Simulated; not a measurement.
Consider the ligand exchange at a Ge–C bond: `[SiH3][CH2][GeH2][Cl]` + NH₃ → `[NH2][GeH2][Cl]` + `C[SiH3]`.

Gas-phase electronic energies from the program, PBE0-D4/def2-TZVP geometries. CCSD(T)/CBS adds triple-zeta CCSD(T) − MP2 to the extrapolated MP2 energy (def2 sets, frozen cores). This one scheme is used for every species. DFT in def2-TZVPP. B3LYP here is the variant with VWN-RPA as its local correlation; programs differ in this. For Ge outer-core shells are correlated without core-valence functions, which leaves a few kJ/mol of doubt a bond. Scalar relativity is left out up to krypton. One conformer a species, not always the lowest.

```csv
level,ΔE (kJ/mol),difference from CCSD(T)/CBS
B3LYP-D4,-20.9,-6.7
ωB97X-V,-20.9,-6.7
PBE,-23.3,-9.1
r2SCAN,-23.2,-9.0
PBE0,-21.9,-7.7
MP2/def2-TZVPP,-15.6,-1.4
CCSD/def2-TZVPP,-18.6,-4.4
CCSD(T)/def2-TZVPP,-16.9,-2.7
SCS-MP2/def2-QZVPP,-18.7,-4.5
HF/CBS(def2),-33.6,-19.4
CCSD(T)/CBS,-14.2,0
```

Largest T1 diagnostic among the species: 0.010.

The D4 term adds +8.5 kJ/mol with B3LYP and +4.9 kJ/mol with PBE0; it sums over pairs of atoms, weighted by their polarisabilities, and B3LYP, whose exchange is more repulsive, gets the larger term. In def2-TZVPP, CCSD(T) changes the Hartree–Fock value by +16.3 kJ/mol (the triples alone add +1.7 kJ/mol) and MP2 changes it by +17.5 kJ/mol.

CCSD(T)/CBS has its own doubt, a few kJ/mol and more with outer-core shells, so smaller differences from it don't rank the levels.

Wall-clock times of runs on species here (4 to 11 atoms): PBE0-D4/def2-TZVPP single point (4 runs), 0.46 to 4.2 s each; wB97X-V/def2-TZVPP single point (4 runs), 1.9 to 11 s each; PBE0-D4/def2-TZVP vibrational analysis (3 runs), 7.5 to 70 s each; CCSD(T)/def2-TZVPP single point (4 runs), 1.6 s to 3.8 min each. They ran on 2 to 4 threads of various AMD EPYC and Arm Neoverse processors (where recorded). Some hosts were shared with other jobs. The program was a development build.
